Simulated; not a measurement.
Input file:

```yaml
crystal:
  periodic: [false, false, false]
  atoms:
    - { symbol: Ge, position_ang: [-0.643353, -0.070662, 0.639748] }
    - { symbol: F, position_ang: [0.533553, -1.053094, 1.497287] }
    - { symbol: C, position_ang: [0.545018, 0.229416, -0.851239] }
    - { symbol: H, position_ang: [1.352042, -0.358217, -0.426541] }
    - { symbol: H, position_ang: [-0.968257, 1.127231, 1.534892] }
    - { symbol: H, position_ang: [-1.871096, -0.950903, 0.396384] }
    - { symbol: H, position_ang: [0.206203, -0.191441, -1.798199] }
    - { symbol: H, position_ang: [0.84589, 1.26777, -0.992232] }
basis:
  gaussian: { orbitals: def2-SVP }
hamiltonian:
  xc: { name: BHLYP }
  dispersion: d4
relax:
  f_tol: 0.03
  max_steps: 50
```

Run as:

```bash
$ dft run input.yaml --threads 2 --pin off --max-ram 3072MiB --backend cpu --events-out ev --progress --plain --runs-dir out
```

Hardware: 2 threads of Intel(R) Xeon(R) Platinum 8488C (Sapphire Rapids), on a shared host.

**Question.** Roughly how long does this run take, and how much memory?

**Answer.** 32 s, with a peak of 0.19 GiB, for 23 ionic steps.
